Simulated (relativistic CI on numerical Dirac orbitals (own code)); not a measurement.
Method of calculation: Dirac-Coulomb-Breit CI, orbitals from a KLI potential per configuration, model QED (radiative potential, 1s self-energy scaled to tabulated hydrogen-like ionisation energies), unscaled Slater integrals (own radial code, finite nucleus).

Configuration list (outside the closed core [Kr] 4d10 4f14): 5s2 5p6 5d3, 5s2 5p6 5d2 5f, 5s2 5p5 5d4, 5s2 5p6 5d2 5g, 5s2 5p6 5d2 6s, 5s2 5p5 5d3 5f, 5s 5p6 5d4, 5s2 5p6 5d 5f 6s, 5s2 5p6 5d2 6p, 5s2 5p5 5d3 5g, 5s 5p6 5d3 5f, 5s2 5p6 5d 6s 6p, 5s2 5p6 5d2 6d, 5s2 5p6 5d 5f 5g, 5s2 5p5 5d3 6s, 5s 5p6 5d3 5g, 5s2 5p6 5d2 6f, 5s2 5p6 5d 5g 6p, 5s2 5p6 5d2 7s, 5s2 5p6 5d2 7p, 5s2 5p6 5d2 6g, 5s 5p6 5d2 5f 6s, 5s2 5p6 5d2 7d, 5s2 5p6 5d 5f2, 5s2 5p6 5f3, 5s2 5p6 5f2 5g, 5s2 5p6 5f2 6s, 5s2 5p5 5d 5f3, 5s2 5p6 5d 6s2, 5s2 5p6 5f 6s2, 5s2 5p6 5g 6s2, 5s2 5p5 5d 5f 6s2, 5s2 5p6 5d 6p2, 5s2 5p6 5f 6p2, 5s2 5p6 5g 6p2, 5s2 5p6 6s 6p2, 5s2 5p5 5d 5f 6p2. Double excitations out of closed p, d and f shells are left out; levels of such configurations are missing from the list, as are those of other unlisted configurations, and high levels can miss mixing partners. These lack a partner that the ground configuration has and come out too high: 5s2 5p6 5d2 6p, 5s2 5p5 5d3 5g, 5s 5p6 5d3 5f, 5s2 5p6 5d2 6d, 5s2 5p5 5d3 6s.

At this charge energies of transitions that change n are usually good to better than 1 %, and those within a shell (Δn = 0) to a few per cent. Terms inside the open d or f shell come out 10 to 20 % too wide with unscaled integrals.

Outline of the computed level scheme of Lr XXXIII. Lowest level of each configuration: 5s2 5p6 5d3 4F_3/2 at 0.000 eV; 5s2 5p5 5d4 4P°_3/2 at 137.585 eV.

Some strong electric-dipole decays among the lowest 45 levels: 5s2 5p5 5d4 4D°_1/2 → 5s2 5p6 5d3 4F_3/2 (5.7e+11 s⁻¹); 5s2 5p5 5d4 2D°_3/2 → 5s2 5p6 5d3 4F_3/2 (3.4e+11 s⁻¹); 5s2 5p5 5d4 4G°_5/2 → 5s2 5p6 5d3 4F_3/2 (2.5e+11 s⁻¹); 5s2 5p5 5d4 4D°_5/2 → 5s2 5p6 5d3 4P_3/2 (1.7e+10 s⁻¹); 5s2 5p5 5d4 4D°_7/2 → 5s2 5p6 5d3 4F_5/2 (1.4e+10 s⁻¹); 5s2 5p5 5d4 4F°_9/2 → 5s2 5p6 5d3 2H_9/2 (5.1e+09 s⁻¹); 5s2 5p5 5d4 4G°_11/2 → 5s2 5p6 5d3 2H_9/2 (4.0e+09 s⁻¹).

LS names give the leading component of a level, which can be under half, so a name can repeat, a term be missing and a line seem to break the LS rules.

Time and hardware: the calculation behind this took 15 s of wall time on one thread of Arm Neoverse V1. The host was shared with other jobs.
